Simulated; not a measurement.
`Cl[SiH2]O[SiH](Cl)Cl` + `CC(C)C` → `CC(C)[SiH2]Cl` + `CO[SiH](Cl)Cl`  (formal exchange of groups at the Si–O bond)

Computed with an electronic-structure code on PBE0-D4/def2-TZVP structures; ΔE is electronic, products minus reactants. CCSD(T)/CBS adds triple-zeta CCSD(T) − MP2 to the extrapolated MP2 energy (def2 sets, frozen cores). Functionals use def2-TZVPP. B3LYP here is the variant with VWN-RPA as its local correlation; programs differ in this. One conformer a species, not always the lowest.

```
             level  ΔE (kcal/mol)
            PBE-D4           37.5
         r2SCAN-D4           41.1
          B3LYP-D4           40.7
     HF/def2-TZVPP           45.1
CCSD(T)/def2-TZVPP           41.9
    MP2/def2-QZVPP           43.5
     MP2/CBS(def2)           43.5
    CCSD/CBS(def2)           43.1
```

Problem. What does CCSD(T)/CBS give? (Estimate.)

Solution. Computed: +42.4 kcal/mol. The listed levels differ from it by -4.9, -1.3, -1.7, 2.7, -0.5, 1.1, 1.1, 0.7 kcal/mol.

Largest T1 diagnostic among the species: 0.010.

In def2-TZVPP, CCSD(T) changes the Hartree–Fock value by −3.2 kcal/mol (the triples alone add −0.7 kcal/mol) and MP2 changes it by −2.0 kcal/mol. From PBE to PBE0 (25 % exact exchange), in def2-TZVPP and without D4, ΔE moves by +1.9 kcal/mol.

CCSD(T)/CBS has its own doubt, a few kJ/mol and more with outer-core shells, so smaller differences from it don't rank the levels.

Wall times of runs on species here (9 to 14 atoms): PBE-D4/def2-TZVPP single point (4 runs), 1.5 to 3.1 s each on 2 to 4 threads, plus one NVIDIA H100 GPU for one of the runs; PBE0-D4/def2-TZVP vibrational analysis (3 runs), 83 s to 3.6 min each on 4 threads. They ran on various AMD EPYC, Arm Neoverse and Intel Xeon processors. The hosts and some GPUs were shared, and the program was a development build.
